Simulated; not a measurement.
Reactions of C3H9GeN, SMILES `C[CH](C)[Ge][NH2]`.

Gas-phase electronic energies from the program, PBE0-D4/def2-TZVP geometries. CCSD(T)/CBS is the MP2 limit (def2-TZVPP, def2-QZVPP) plus CCSD(T) − MP2 in def2-TZVPP, frozen cores. This one scheme is used for every species. Functionals use def2-TZVPP. Triplets are unrestricted, without spin–orbit coupling. Elements past krypton have def2 core potentials. For Br, Ge, In, Te outer-core shells are correlated without core-valence functions, which leaves a few kJ/mol of doubt a bond. Scalar relativity is left out up to krypton. Each species was taken in one conformer, which may not be the lowest.

```tsv
reaction	r2SCAN-D4 (kJ/mol)	ωB97M-V (kJ/mol)	MP2/CBS(def2) (kJ/mol)	CCSD(T)/CBS(def2) (kJ/mol)
`C[CH](C)[Ge][NH2]` + H₂Te → `CC(C)[TeH]` + `[NH2][GeH]`	13	13	7	9
`C[CH](C)[Ge][NH2]` + H₂ → `C[CH](C)[GeH]` + NH₃	70	61	74	64
`C[CH](C)[Ge][NH2]` + H₂O → `[NH2][Ge][OH]` + `CCC`	-112	-111	-98	-98
`C[CH](C)[Ge][NH2]` + HCl → `[NH2][Ge][Cl]` + `CCC`	-165	-162	-153	-152
`C[CH](C)[Ge][NH2]` → `[NH2][GeH]` + `C=CC`	119	114	135	119
`C[CH](C)[Ge][NH2]` + HBr → `[NH2][Ge][Br]` + `CCC`	-174	-170	-163	-161
`C[CH](C)[Ge][NH2]` + `C[O][In]([OH])[OH]` → `C[O][In]([OH])[O]C(C)C` + `[NH2][GeH]`	38	40	57	46
`C[CH](C)[Ge][NH2]` + H₂ → `[NH2][GeH]` + `CCC`	-41	-45	-25	-36
`C[CH](C)[Ge][NH2]` + H–F → `C[CH](C)[Ge][F]` + NH₃	-44	-47	-31	-35
`C[CH](C)[Ge][NH2]` → `[CH2]` (triplet) + `C[CH2][Ge][NH2]`	409	434	448	434
```

Largest T1 diagnostic: 0.017, for `C[O][In]([OH])[OH]`.

Wall-clock times of runs on species here (2 to 19 atoms): PBE0-D4/def2-TZVPP single point (21 runs), 0.05 to 23 s each on 2 to 8 threads, plus one NVIDIA H100 GPU for one of the runs; PBE0-D4/def2-TZVP vibrational analysis (19 runs), 0.15 s to 3.3 min each on 2 to 8 threads. They ran on various AMD EPYC, Arm Neoverse and Intel Xeon processors (where recorded). Some hosts and some GPUs were shared, so the times are rough. The program was a development build.
